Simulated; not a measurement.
Rn4+, 82 electrons, occupied as [Hg] 6p2. Calculated with a radial shooting solver on a logarithmic mesh with Libxc functionals: Dirac Kohn-Sham, PBE, spin-unpolarised, spherical densities, point nucleus; open shells are shared between the two j in proportion to 2j + 1.

Normalised radial functions P(r) = r R(r) (large component), r in bohr:

```
   r/bohr * 6p1/2, o 6p3/2 (the largest magnitude, 0.829, reaches the edge; | marks zero, & curves that meet)
0.0007893                             &
 0.001255                             &
 0.001981                             &
  0.00315                             o*
  0.00497                             |&
 0.007904                             |o*
  0.01247                             | o*
  0.01983                             |  o*
  0.03129                             |    &
  0.04977                             | *o
  0.07853                         * o |
   0.1249                       &     |
    0.197                             |o  *
   0.3134                             |        &
   0.4944                    *    o   |
   0.7801                o *          |
    1.241                             |         o      *
    1.958                             |                          &
    3.113                             |          *  o
    4.912                             |*o
    7.812                             &
```

6p1/2: eigenvalue -48.586 eV, 4 radial nodes at r = 0.0585, 0.172, 0.407, 0.960 bohr, <r> = 1.95 bohr, 90 % of the charge inside 2.78 bohr. 6p3/2: eigenvalue -43.288 eV, 4 radial nodes at r = 0.0677, 0.191, 0.447, 1.06 bohr, <r> = 2.14 bohr, 90 % of the charge inside 3.05 bohr.

Run time: the calculation behind this took 0.23 s of wall time on one thread (processor not recorded).
